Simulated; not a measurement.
`[SiH3]C(Cl)[TeH]` + `[OH][SnH3]` → `[SiH3][O][SnH3]` + `ClC[TeH]`  (ligand exchange at the Si–C bond)

Calculated with an electronic-structure code (gas phase, PBE0-D4/def2-TZVP geometries, no zero-point term in ΔE). CCSD(T)/CBS is the MP2 limit (def2-TZVPP, def2-QZVPP) plus CCSD(T) − MP2 in def2-TZVPP, frozen cores. Functionals use def2-TZVPP. Elements past krypton have def2 core potentials. For Sn, Te outer-core shells are correlated without core-valence functions, which leaves a few kJ/mol of doubt a bond.

```tsv
level	ΔE (kJ/mol)
PBE0-D4	-93.9
ωB97M-V	-101.9
CCSD/def2-TZVPP	-108.5
CCSD/CBS(def2)	-106.5
```

What does CCSD(T)/CBS give? (Estimate.)

The calculation gave: -100.9 kJ/mol. The listed levels differ from it by 7.0, -1.0, -7.6, -5.6 kJ/mol.

Largest T1 diagnostic among the species: 0.014.

The D4 term adds +7.1 kJ/mol with B3LYP and +3.7 kJ/mol with PBE0; it sums over pairs of atoms, weighted by their polarisabilities, and B3LYP, whose exchange is more repulsive, gets the larger term. From PBE to PBE0 (25 % exact exchange), in def2-TZVPP and without D4, ΔE moves by −8.2 kJ/mol.

B3LYP here is the variant with VWN-RPA as its local correlation; programs differ in this.

CCSD(T)/CBS has its own doubt, a few kJ/mol and more with outer-core shells, so smaller differences from it don't rank the levels.

Wall times of runs on species here (6 to 9 atoms): PBE0-D4/def2-TZVPP single point (4 runs), 0.8 to 3.4 s each on 2 to 4 threads; CCSD(T)/def2-QZVPP single point, 1.9 min on 4 threads. The processor was Arm Neoverse V1 (where recorded). Some hosts were shared with other jobs. The program was a development build.
